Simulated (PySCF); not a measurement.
The numbers are results of PBE-D3(BJ)/def2-TZVP // B3LYP-D3(BJ)/def2-TZVP (PySCF), not measurements. Isolated molecules, 0 K electronic values unless said otherwise. One relaxed conformer stands for a flexible species; it need not be the lowest. Delta-SCF ions had no search for a lower state. Excitations are Tamm–Dancoff values on a coarser integration grid. The basis has no diffuse functions, so Rydberg states are missing or too high.

Reference species (SMILES): `C[C@@H](N)O` (neutral, multiplicity 1).

```json
{
  "S1–T1 gap (TDA)": "0.19 eV",
  "HOMO–LUMO gap": "6.05 eV",
  "vertical ionisation energy (Delta-SCF)": "9.53 eV",
  "T1 excitation (TDA)": "5.95 eV"
}
```

Changed species: `COCN`.

Problem. Give the shifts of the S1–T1 gap (TDA), HOMO–LUMO gap, vertical ionisation energy (Delta-SCF) and T1 excitation (TDA).

Solution. the S1–T1 gap (TDA) increases by 0.07 eV, to 0.26 eV; the HOMO–LUMO gap falls by 0.14 eV, to 5.91 eV; the vertical ionisation energy (Delta-SCF) decreases by 0.37 eV, to 9.16 eV; the T1 excitation (TDA) falls by 0.18 eV, to 5.77 eV.
